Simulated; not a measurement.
Results at the PBE0-D4/def2-TZVP geometry: HOMO–LUMO gap (ωB97M-V/def2-TZVPP) 10.12 eV; size of the dipole moment (PBE/def2-TZVPP) 1.02 D; size of the dipole moment (B3LYP/def2-TZVPP) 1.04 D.

Each molecule was computed in one conformer, which needn't be the lowest.

**Question.** Which molecule gave them?
A. `[SeH][Al]([SeH])[SeH]`
B. `C[CH2][Al]([NH2])[OH]`
C. `CC[N](C)[AlH2]`
D. `[CH3][Al]([NH2])[SH]`

**Answer.** A. The others give `C[CH2][Al]([NH2])[OH]`: 11.24, 1.67, 1.71; `[CH3][Al]([NH2])[SH]`: 10.90, 2.10, 2.11; `CC[N](C)[AlH2]`: 9.59, 1.39, 1.25.

B3LYP here is the variant with VWN-RPA as its local correlation; programs differ in this.

Wall-clock times of runs on species here: PBE0-D4/def2-TZVP vibrational analysis (4 runs), 2.5 to 3.5 min each. They ran on 2 to 4 threads of Arm Neoverse V2 (where recorded). Some shared hosts; development build.
